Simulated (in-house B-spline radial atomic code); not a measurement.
Values are calculated unless marked as measured or tabulated.
Extrapolating the RPA correlation energy in partial waves: Lr II (Lr+)

All-electron RPA on PBE0 orbitals from an all-electron radial atomic-structure program (B-spline basis), scalar-relativistic (spin-free one-electron X2C), finite nucleus, configuration [Rn] 5f14 7s2. Without the two-electron picture change, the correlation of inner shells comes somewhat too large for so heavy an element. With empty states up to angular momentum L the sums are:

```
L  E_c(L) (hartree)
5         -8.225039
6         -8.848609
7         -9.185295
8         -9.380958
```

For large l each further wave adds A/(l + 1/2)⁴, because the basis must build the cusp where two electrons meet.

Task: Estimate the limit from L = 7 and L = 8.

Result: Wave 8 adds -0.195663, against a sum of (l + 1/2)⁻⁴ of 1.91569e-04, so A = -1021.4. The sum over l > 8 is ζ(4, 9.5) = 4.5445e-04, close to 1/(3 × 9³) = 4.5725e-04. The tail is -0.464168 and the limit -9.84513 hartree.

Task: How good is the estimate?

Result: A run to L = 11 sums to -9.61519 and extrapolates to -9.76996 hartree, 17.74 millihartree from the run before, so it has not settled and is itself too deep. The estimate differs from that by -75.17 millihartree, while the bare sum at L = 8 misses 389.0 millihartree (4.0 %).

Run times: 7 timed runs behind this took 7.2 to 14 s of wall time each (median 10 s), on one thread (processor not recorded).
